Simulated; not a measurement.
Geometry (Å), basis def2-TZVPD:
```xyz
1

Hg     0.00000     0.00000     0.00000
```

Output of a run of the program:

```
Functional definition: BHLYP
integrals: 0.01 GiB planned
254 factors; integrals over basis functions are off by at most 1.8e-4 eV
mean field: 0.11 GiB planned
mean field evaluation 1: about -4168.6188 eV, gradient 5.3e0 eV
mean field evaluation 2: about -4168.7687 eV, gradient 5.4e0 eV
mean field evaluation 4: about -4169.0391 eV, gradient 5.7e-1 eV
mean field evaluation 8: about -4169.0483 eV, gradient 5.4e-2 eV
mean field evaluation 16: about -4169.0484 eV, gradient 5.7e-5 eV
mean field evaluation 32: about -4169.0484 eV, gradient 1.9e-4 eV
mean field evaluation 64: about -4169.0484 eV, gradient 5.8e-4 eV
mean field -4169.04840787 eV, -153.2097031069 hartree, gradient 5.7e-5 eV, S^2 2.001333; 3 other end points of the search recorded, 0 dependent functions left out
reference -4169.04851670 eV, -153.2097071063 hartree; 11, 9 occupied and 35, 37 virtual orbitals, 254 factors
Total energy: -4169.04851670 eV, -153.2097071063 hartree
```

Q: Write an input that produces this run.

A: The run is the lowest triplet of the mercury atom (6s¹6p¹), an excited state; the ground state is the closed-shell 6s² singlet. Several inputs could match; the one computed here: 
Input:
```yaml
crystal:
  periodic: [false, false, false]
  atoms:
    - {symbol: Hg, position_ang: [0.00000000, 0.00000000, 0.00000000]}
basis:
  gaussian:
    orbitals: def2-TZVPD
hamiltonian:
  xc: {name: BHLYP}
magnetization: {spin_polarized: true, initial_magnetization: 2}
scf: {lower_state_search: full}
```
